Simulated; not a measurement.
Reactions of Cl2F2Hf, SMILES `[F][Hf]([F])([Cl])[Cl]`.

Computed with an electronic-structure code on PBE0-D4/def2-TZVP structures; ΔE is electronic, products minus reactants. CCSD(T)/CBS adds triple-zeta CCSD(T) − MP2 to the extrapolated MP2 energy (def2 sets, frozen cores). This one scheme is used for every species. def2 core potentials past Kr. For Br, Ge, Hf outer-core shells are correlated without core-valence functions, which leaves a few kJ/mol of doubt a bond. Scalar relativity is left out up to krypton. One conformer a species, not always the lowest.

Task: Order these by ΔE at CCSD(T)/CBS, lowest first. (An estimate is asked.)
A. `[F][Hf]([F])([Cl])[Cl]` + `CC(C)N` → `CC(C)[NH][Hf]([F])([Cl])[Cl]` + H–F
B. `[F][Hf]([F])([Cl])[Cl]` + `C#C[SiH2][GeH3]` → `C#[C][Hf]([F])([Cl])[Cl]` + `F[SiH2][GeH3]`
C. `[F][Hf]([F])([Cl])[Cl]` + H₂O → `[OH][Hf]([F])([Cl])[Cl]` + H–F
D. `[F][Hf]([F])([Cl])[Cl]` + `NC[SiH3]` → `[NH2][Hf]([F])([Cl])[Cl]` + `FC[SiH3]`
E. `[F][Hf]([F])([Cl])[Cl]` + `[SiH3]OB(S)Cl` → `[F][Hf]([Cl])([Cl])[Cl]` + `FB(S)O[SiH3]`
F. `[F][Hf]([F])([Cl])[Cl]` + `BNC(C)C` → `CC(C)[NH][Hf]([F])([Cl])[Cl]` + `BF`
G. `[F][Hf]([F])([Cl])[Cl]` + HBr → `[F][Hf]([F])([Cl])[Br]` + HCl
H. `[F][Hf]([F])([Cl])[Cl]` + `C#[C][Al]([NH2])[F]` → `[NH2][Hf]([F])([Cl])[Cl]` + `C#[C][Al]([F])[F]`

Result: E (-38.4 kJ/mol), G (-1.5 kJ/mol), H (+14.6 kJ/mol), C (+34.8 kJ/mol), B (+59.6 kJ/mol), A (+88.2 kJ/mol), F (+104.3 kJ/mol), D (+122.2 kJ/mol).

Largest T1 diagnostic: 0.015, for `[F][Hf]([F])([Cl])[Cl]`.

Wall-clock times of runs on species here (2 to 16 atoms): PBE0-D4/def2-TZVP relaxation (22 runs), 0.65 s to 2.2 min each on 2 to 4 threads, plus one NVIDIA H100 GPU for one of the runs; PBE0-D4/def2-TZVP vibrational analysis (22 runs), 0.8 s to 3.9 min each on 2 to 4 threads, plus one NVIDIA H100 GPU for one of the runs. They ran on various AMD EPYC, Arm Neoverse and Intel Xeon processors (where recorded). Some hosts and some GPUs were shared with other jobs. The program was a development build.
